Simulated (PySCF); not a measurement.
## Vertical excitation energies

Pd(AsH3)(CO)3, C₃H₃AsO₃Pd (singlet state).
SMILES: `[O+]#[C-]->[Pd](<-[AsH3])(<-[C-]#[O+])<-[C-]#[O+]`

Method: TDDFT CAM-B3LYP/def2-SVPD, vertical, gas phase, core orbitals frozen in the response, def2 core potentials past Kr in PySCF 2.14.0, density-fitted response routines. Geometry: PBE0-D3(BJ)/def2-SVP; no solvent, vibrations or thermal averaging. Spin–orbit coupling is left out.

Q: List the vertical singlet excitations with oscillator strengths and describe the spectrum.

A: 

| state | E (eV) | E (hartree) | f | main configurations (H = HOMO, L = LUMO) |
| --- | --- | --- | --- | --- |
| S1 | 4.50 | 0.1655 | 0.0065 | H-1→L (86%) |
| S2 | 4.52 | 0.1659 | 0.0072 | H-2→L (83%) |
| S3 | 4.68 | 0.1720 | 0.178 | H→L (83%) |
| S4 | 5.17 | 0.1898 | 0.0007 | H→L+1/L+2 (≥68%), H→L+3 (21%) |
| S5 | 5.17 | 0.1901 | 0.0004 | H→L+1/L+2 (≥73%) |
| S6 | 5.27 | 0.1938 | 0.0003 | H-1→L+1/L+2 (≥49%), H-2→L+1/L+2 (≥22%), H→L+3 (9%) |
| S7 | 5.33 | 0.1961 | 0.0016 | H→L+4 (58%), H-1→L+1/L+2 (≥11%), H-2→L+1/L+2 (≥9%) |
| S8 | 5.37 | 0.1972 | 0.0026 | H→L+5 (46%), H-1→L+1/L+2 (≥10%) |
| S9 | 5.39 | 0.1982 | 0.0004 | H→L+3 (49%), H→L+1/L+2 (≥21%), H-2→L+1/L+2 (≥11%) |

Triplets, Tamm–Dancoff:

```tsv
state	E (eV)	λ (nm)	main configurations (H = HOMO, L = LUMO)
T1	3.94	314.9	H→L (90%)
T2	4.14	299.8	H-1→L (89%)
T3	4.17	297.7	H-2→L (89%)
T4	4.77	260.0	H-1→L+1/L+2 (≥35%), H-2→L+1/L+2 (≥20%), H-1→L+3 (19%)
```

The lowest singlet lies at 4.50 eV (275 nm, ultraviolet) and is weak; its leading configuration is HOMO-1→LUMO (86%). The strongest level in the table is S3 at 4.68 eV (265 nm, f = 0.178). S4/S5 lie within about 0.01 eV of each other. For S1 the Löwdin share of palladium is 63% in HOMO-1 and 22% in LUMO; for S3 the Löwdin share of palladium is 50% in HOMO and 22% in LUMO. Of the 9 states listed, 1 reaches f = 0.01 and 3 stay under 0.0005. Orbital energies (eV): HOMO-3 -10.28, HOMO-2 -8.51, HOMO-1 -8.48, HOMO -8.14, LUMO -0.40, LUMO+1 0.69, LUMO+2 0.69. Weighted by f, the mean energy of these states is 4.69 eV. The vertical ionisation energy (ΔSCF) is 8.53 eV, 3.14 eV above S9. Orbitals of the list HOMO-3 to LUMO+2 that lie within 0.01 eV of each other are written together with a slash and their weights summed (≥ marks a lower bound); for degenerate orbitals outside that list single weights are arbitrary. Singlets were solved by full linear response, triplets in the Tamm–Dancoff approximation. The highest level found (5.44 eV, f 0.0011 so far) is left out, since the window may have cut off a degenerate partner.

Timing: the TDDFT CAM-B3LYP/def2-SVPD run behind this (11 atoms in its input) took 6.3 min of wall time on one thread of Intel Xeon Platinum 8488C, with a peak memory of 1.4 GiB. The host was shared with other jobs.
